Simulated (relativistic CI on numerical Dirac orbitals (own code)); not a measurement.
Radial Dirac CI calculation of At26+.

Command:

```sh
python run_levels.py task.json out
```

Input:

```
atom At  Z=85  charge=26  electrons=59
nucleus A=210  rms_radius_fm=5.5391
hamiltonian dirac-coulomb  breit=on  qed=off  c_scale=1
orbitals kli  potential=per-configuration
slater_scale 1
correlation none
mixing on
grid step=0.0125 r_max=7.5
scf mixing=0.4 start=bare max_iterations=150 tolerance=2e-08 node_fill=0.05
configurations
  [Kr] 4d10 4f13
  [Kr] 4d10 4f12 5s
end
```

Output:

```
SCF 1: [Kr] 4d10 4f13
 iter      energy (Ha)   residual   last orbital (Ha)
    1    -21215.649047   1.71e+01   -227.15512
    2    -22185.162459   1.04e+01   -129.36554
    3    -22531.676208   3.62e+00    -29.31304
    4    -22614.226351   4.17e-01    -35.67335
    5    -22615.668801   4.10e-01    -34.44409
    6    -22616.776779   9.80e-02    -33.40260
    7    -22616.826463   8.21e-03    -32.98389
    8    -22616.825222   6.74e-03    -32.91350
    9    -22616.826740   7.89e-04    -32.93102
   10    -22616.826873   1.06e-04    -32.93369
   11    -22616.826892   1.36e-06    -32.93410
   12    -22616.826892   3.21e-07    -32.93409
   13    -22616.826892   1.97e-09    -32.93410
SCF 2: [Kr] 4d10 4f12 5s
 iter      energy (Ha)   residual   last orbital (Ha)
    1    -21241.959944   1.71e+01   -155.81802
    2    -22189.268136   1.04e+01    -94.98108
    3    -22528.668307   3.67e+00    -29.44885
    4    -22612.623074   9.08e-01    -33.72768
    5    -22612.764753   3.29e-01    -29.97623
    6    -22613.471587   8.38e-02    -29.81419
    7    -22613.484825   5.23e-02    -29.74250
    8    -22613.489035   2.22e-03    -29.60828
    9    -22613.489097   2.40e-04    -29.59722
   10    -22613.489131   1.42e-04    -29.59651
   11    -22613.489155   4.47e-06    -29.59678
   12    -22613.489155   6.23e-07    -29.59676
   13    -22613.489155   6.54e-09    -29.59676
orbital energies (Ha): 3d5/2 -127.2295  4s -62.8303  4p1/2 -57.9760  4p3/2 -52.4423  4d3/2 -44.5487  4d5/2 -43.4898  4f5/2 -33.2017  4f7/2 -32.9341
configuration averages (Ha): Dirac-Coulomb, Breit, QED
  4f13                        -22616.826892   27.940338    0.000000
  4f12 5s                     -22613.489155   27.962689    0.000000
levels: no., configuration, term, J, E (cm-1), weight
   1 4f13                   2F*  7/2              0.0  1.00
   2 4f13                   2F*  5/2          53633.4  1.00
   3 4f12 5s                4H   13/2        684109.9  0.97
   4 4f12 5s                2H   11/2        695112.6  0.54
   5 4f12 5s                4F   9/2         698876.6  0.65
   6 4f12 5s                2G   7/2         705627.6  0.39
   7 4f12 5s                2D   3/2         736788.7  0.45
   8 4f12 5s                2D   5/2         737453.6  0.45
   9 4f12 5s                4H   9/2         739234.2  0.79
  10 4f12 5s                4H   11/2        740471.0  0.56
  11 4f12 5s                4F   7/2         750049.2  0.57
  12 4f12 5s                2G   9/2         754255.0  0.38
  13 4f12 5s                4F   5/2         758976.2  0.51
  14 4f12 5s                2F   7/2         759604.9  0.59
lowest total energy -22588.991285 Ha
end: converged
```

Against the reference input this run has: QED terms off, start potential bare. The reference run ends at -22569.520043 Ha with Breit and QED terms.

Levels that differ in their count of f electrons can be misplaced by tens of thousands of cm⁻¹.
